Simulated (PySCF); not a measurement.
How good is the calculation?

Molfile (atoms numbered from 1):
```
C5H5NO
     RDKit          3D

 12 12  0  0  0  0  0  0  0  0999 V2000
    2.2224    0.7135   -0.3709 O   0  0  0  0  0  0  0  0  0  0  0  0
    0.9665    0.2549   -0.1405 C   0  0  0  0  0  0  0  0  0  0  0  0
   -0.1209    1.0743   -0.4358 C   0  0  0  0  0  0  0  0  0  0  0  0
   -1.3948    0.5952   -0.1952 C   0  0  0  0  0  0  0  0  0  0  0  0
   -1.5380   -0.6821    0.3294 C   0  0  0  0  0  0  0  0  0  0  0  0
   -0.5107   -1.4632    0.6108 N   0  0  0  0  0  0  0  0  0  0  0  0
    0.7070   -1.0098    0.3832 C   0  0  0  0  0  0  0  0  0  0  0  0
    2.8701    0.0443   -0.1179 H   0  0  0  0  0  0  0  0  0  0  0  0
    0.0544    2.0578   -0.8427 H   0  0  0  0  0  0  0  0  0  0  0  0
   -2.2599    1.2027   -0.4115 H   0  0  0  0  0  0  0  0  0  0  0  0
   -2.5130   -1.1017    0.5347 H   0  0  0  0  0  0  0  0  0  0  0  0
    1.5182   -1.6864    0.6304 H   0  0  0  0  0  0  0  0  0  0  0  0
  1  2  1  0
  2  3  1  0
  3  4  2  0
  4  5  1  0
  5  6  2  0
  6  7  1  0
  7  2  2  0
  1  8  1  0
  3  9  1  0
  4 10  1  0
  5 11  1  0
  7 12  1  0
M  END
```

Theory: coordinates at the GFN2-xTB level, shieldings: GIAO PBE0/pcSseg-1, in PySCF 2.14.0 with density-fitted response routines (non-relativistic, isolated molecule, one computed conformer).

Reference values: estimated from measurements, as parent shift plus tabulated substituent increment (solution, not stated per compound (mostly CDCl3 or CCl4); Pretsch, Buehlmann, Badertscher, Structure Determination of Organic Compounds, 4th ed. (2009)).
```json
{"atoms": "C2", "quantity": "δ ¹³C", "reference": "155.0", "computed": "159.3", "computed, scaled": "153.0"}
{"atoms": "C5", "quantity": "δ ¹³C", "reference": "141.2", "computed": "147.5", "computed, scaled": "141.6"}
{"atoms": "C7", "quantity": "δ ¹³C", "reference": "139.1", "computed": "140.5", "computed, scaled": "134.8"}
{"atoms": "C4", "quantity": "δ ¹³C", "reference": "124.9", "computed": "129.1", "computed, scaled": "123.6"}
{"atoms": "C3", "quantity": "δ ¹³C", "reference": "123.5", "computed": "126.7", "computed, scaled": "121.3"}
```

Computed shifts are σ(ref) − σ with the named reference compound (TMS for H and C) calculated as an isolated molecule at the same level. The measured values may be among those fitted. Shieldings were converted by linear fits to measured shifts (mostly CDCl3, TMS scale, for H and C): ¹³C (scatter 2.1 ppm rms, 2.3 ppm with the 13 outliers that the fit left out). A few per cent of atoms miss by over 2 rms, more outside the fitted compound classes.

How far are the unscaled ¹³C shifts from the references?

## Answers

Mean signed difference +3.88 ppm, mean absolute 3.88 ppm over 5 comparisons; the largest is +6.3 ppm at C5 (aromatic CH next to a ring nitrogen).

The PBE0/pcSseg-1 NMR shielding run behind this (12 atoms in its input) took 16 s of wall time on one thread (processor not recorded).
